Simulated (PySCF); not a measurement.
Consider `F/C=C/Br` (C2H2BrF). Coordinates in Å; atoms count from 1 in this order:
```
F    -1.8014    0.3890    0.0287
C    -0.6491   -0.2815    0.0007
C     0.5109    0.3651   -0.0118
Br    2.1416   -0.5564   -0.0512
H    -0.7728   -1.3655   -0.0092
H     0.5793    1.4529   -0.0012
```

Level of theory: B3LYP-D3(BJ)/def2-TZVP single points in PySCF, grid level 2; every species was optimised with PBE0-D3(BJ)/def2-SVPD. Zero-point and thermal terms (298.15 K, 1 bar) come from unscaled GFN2-xTB harmonic frequencies, with soft modes damped to free rotors in the entropy. These were taken at the GFN2-xTB minima.

Problem. Rank these of its sites by proton affinity, highest first.
A. Br4 (bromine)
B. C2 (alkene carbon)

Solution. B (687 kJ/mol), A (647 kJ/mol).

Problem. For C2 (alkene carbon), what are ΔE (electronic) and ΔG(298 K) of removing the proton again?

Solution. ΔE = 703 and ΔG = 656 kJ/mol, beside ΔH = 687 kJ/mol. The protonated species is `FCC=[Br+]`.

Problem. Of those listed, which site of protonation is favoured in acetone (IEF-PCM), and by how much?

Solution. C2 (alkene carbon), by 38 kJ/mol over Br4 (bromine); the gas phase favours the same one.

Caveats: atoms from Ga to Kr are treated without relativity.

Run time: the PySCF run behind this (6 atoms in its input) took 13 min on one thread of Intel Xeon at 2.5 GHz, with a peak memory of 0.59 GiB. The host was shared with other jobs.
